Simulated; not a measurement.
Results of a calculation; reference values are marked as such.
These are the eigenvalues of the occupied orbitals of an atom or ion with whole-number occupations (eV). Code: a radial shooting solver on a logarithmic mesh with Libxc functionals. Model: scalar-relativistic Kohn-Sham, PBEsol, spin-polarised, spherical densities, finite nucleus; Fermi nuclear charge, rms radius of each element as measured or else 0.836 A^(1/3) + 0.57 fm.

orbital  eigenvalue
1s up     -109422.5
1s down   -109422.3
2s up     -22215.59
2s down   -22209.80
2p up     -19064.72
2p down   -19059.75
3s up     -7317.911
3s down   -7314.606
3p up     -6429.724
3p down   -6426.079
3d up     -5638.749
3d down   -5633.656
4s up     -3347.769
4s down   -3333.493
4p up     -3023.150
4p down   -3009.123
4d up     -2709.889

Which element is it, and in what charge state? The configuration may be excited. Open shells, if any, are filled with parallel spins first.

Answer. Z = 89, actinium, charge +49: Ac49+ in [Kr] 4d4. The list shows which subshells hold electrons but not how many an open one holds; the 1s level, -4021.2 hartree, gives Z - s = 89.7 by -(Z - s)^2/2, which with screening and relativity narrows Z to a few neighbours, and the depths of the outer levels then fix element, charge and occupations together.

Timing: the calculation behind this took 0.16 s (wall time) on one thread (processor not recorded).
